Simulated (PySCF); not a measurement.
CH₆O₂SeSi.
Z-matrix (Å and degrees, PBE0-D3(BJ)/def2-SVP geometry), rows numbered from 1:
```
C 
O   1  1.4019
Si  2  1.6515  1  126.20
O   3  1.6468  2  109.29  1   177.04
Se  3  2.2852  2  104.82  1   -61.86
H   1  1.1046  2  111.99  3    60.31
H   1  1.1048  2  111.86  3   -61.05
H   1  1.1000  2  108.60  3   179.79
H   3  1.4840  2  112.88  1    59.63
H   4  0.9627  3  116.21  2    68.38
H   5  1.4710  3   92.60  2   169.34
```

Computed, not measured: PBE0-D3(BJ)/def2-SVP geometry optimisation, gas phase (PySCF 2.14.0).

Take the most abundant isotopes and a rigid rotor. The values belong to one conformer with, in the numbering `[CH3:1][O:2][Si@@H:3]([OH:4])[SeH:5]`, C1–O2–Si3–O4 177°, O2–Si3–O4–H 68°, O2–Si3–Se5–H 169°.

Question: Give the principal moments of inertia and the rotational constants in GHz.

Answer: Ia = 163.28, Ib = 301.45, Ic = 436.16 u·Å²; 505379 MHz·u·Å²/I gives 3095, 1677 and 1159 MHz, that is A = 3.0951, B = 1.6765, C = 1.1587 GHz.

Question: Classify the top.

Answer: An asymmetric top: κ = (2 × 1677 − 3095 − 1159)/(3095 − 1159) ≈ -0.47.

Question: What does the inertial defect say?

Answer: Not planar: Δ = Ic − Ia − Ib = -28.57 u·Å². For a rigid frame Δ = −2 Σ m c², so Σ m c² = 14.28 u·Å² lies off the ab plane: 7.19 from hydrogen and 7.09 from heavier atoms. The atom farthest from that plane is 1.85 Å away.

Question: Give the other two planar moments, Paa and Pbb, and the rms extents of the mass along the axes.

Answer: Paa = Σ m a² = (Ib + Ic − Ia)/2 = 287.16 and Pbb = Σ m b² = (Ia + Ic − Ib)/2 = 149.00 u·Å². With the mass M = 157.93 u, the rms extents √(P/M) along a, b and c are 1.35, 0.97, 0.30 Å.

Question: Give the coordinates in the principal-axis frame, origin at the centre of mass.

Answer: The sense of each axis is arbitrary; atoms in the order of the calculation.
| atom | mass (u) | a (Å) | b (Å) | c (Å) |
| --- | --- | --- | --- | --- |
| C1 | 12.000 | -1.974 | -1.859 | -0.011 |
| O2 | 15.995 | -1.858 | -0.501 | 0.316 |
| Si3 | 27.977 | -0.838 | 0.589 | -0.390 |
| O4 | 15.995 | -1.103 | 2.080 | 0.258 |
| Se5 | 79.917 | 1.259 | -0.205 | 0.046 |
| H6 | 1.008 | -1.023 | -2.402 | 0.137 |
| H7 | 1.008 | -2.289 | -2.004 | -1.060 |
| H8 | 1.008 | -2.735 | -2.314 | 0.640 |
| H9 | 1.008 | -1.071 | 0.736 | -1.848 |
| H10 | 1.008 | -0.847 | 2.195 | 1.179 |
| H11 | 1.008 | 1.886 | 0.747 | -0.883 |

Question: List the rotational levels J(Ka,Kc) to J = 2 (MHz).

Answer: Above 0(0,0):
J = 1: 1(0,1) 2835, 1(1,1) 4254, 1(1,0) 4772
J = 2: 2(0,2) 8388, 2(1,2) 9406, 2(1,1) 10960, 2(2,1) 15216, 2(2,0) 15334

Question: Predict some low-J microwave lines.

Answer: The dipole components are |μa| = 0.12 D, |μb| = 0.63 D, |μc| = 0.04 D. Intensities carry the squares of the components, which stand as 0.04 : 1.00 : 0.00 (a : b : c). Some lines, for components of 0.1 D or more:

| type | branch | J(Ka,Kc) | MHz | lower level (cm⁻¹) |
| --- | --- | --- | --- | --- |
| a | Q | 3(2,1) ← 3(2,2) | 554 | 0.791 |
| a | R | 1(0,1) ← 0(0,0) | 2835 | 0.000 |
| a | Q | 3(1,2) ← 3(1,3) | 3090 | 0.569 |
| b | Q | 3(1,2) ← 3(0,3) | 3701 | 0.549 |
| b | Q | 2(2,0) ← 2(1,1) | 4374 | 0.366 |
| a | R | 2(1,2) ← 1(1,1) | 5153 | 0.142 |
| b | Q | 2(2,1) ← 2(1,2) | 5809 | 0.314 |
| a | R | 2(1,1) ← 1(1,0) | 6188 | 0.159 |
| a | R | 3(1,3) ← 2(1,2) | 7662 | 0.314 |
| a | R | 3(0,3) ← 2(0,2) | 8070 | 0.280 |
| b | Q | 3(3,1) ← 3(2,2) | 8454 | 0.791 |
| b | R | 2(2,1) ← 1(1,0) | 10444 | 0.159 |
| b | R | 3(2,2) ← 2(1,1) | 12761 | 0.366 |
| b | R | 3(3,1) ← 2(2,0) | 16842 | 0.511 |

Question: Estimate the classical rotational partition function at 10 K, 25 K and 500 K.

Answer: Point group C1, symmetry number σ = 1; q = (√π/σ)·√((kT/h)³/(ABC)), k/h = 20836.6 MHz/K: 2170 at 10 K, 8590 at 25 K, 769000 at 500 K.

Not checked by PBE0-D3(BJ)/def2-SVP frequencies. These are rigid-rotor constants of the computed structure; measured ground-state constants (B0) also hold zero-point vibration. A rigid rotor knows nothing of internal rotation, which can split or shift real lines.

Time: 3.6 min; peak memory 0.51 GiB. Hardware: Arm Neoverse N1, one thread, shared host with 64 logical CPUs at a one-minute load of 60. That covers the optimisation of the geometry.
